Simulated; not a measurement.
Exchange energies: the exact (Fock) value of the Kohn-Sham orbitals and density-functional approximations, as 100 (|E| - |E exact|)/|E exact|, negative where the magnitude is too small. Species: Mg2+ [Ne]; Rb [Kr] 5s1; Lr3+ [Rn] 5f14; Lu3+ [Xe] 4f14; Yb2+ [Xe] 4f14. Method: non-relativistic Kohn-Sham, r2SCAN, spin-polarised, spherical densities, point nucleus; meta-GGA in the generalised Kohn-Sham scheme; computed with a radial shooting solver on a logarithmic mesh with Libxc functionals. Every spin shell is full or empty, so the densities are truly spherical. Functionals are evaluated on that one density, not self-consistently.

functional           Mg2+        Rb      Lr3+      Lu3+      Yb2+
exact (hartree)  -15.6591  -97.8450  -519.429  -282.069  -275.689
LDA                 -8.70     -5.49     -3.37     -3.84     -3.82
revPBE              -0.04     -0.25     -0.25     -0.05     -0.01
SOGGA               -3.81     -2.54     -1.61     -1.71     -1.67
B86b                +0.09     +0.04     -0.01     +0.21     +0.26
G96                 +0.13     +0.31     +0.49     +0.66     +0.70
EV93                +1.72     -0.06     -0.55     -0.27     -0.22
APBE                +0.62     +0.40     +0.21     +0.47     +0.52
TPSS                +0.35     -0.13     -0.47     -0.20     -0.15

Cost: 5 timed runs behind this took 0.09 to 0.3 s of wall time each (median 0.25 s), on one thread (processor not recorded).
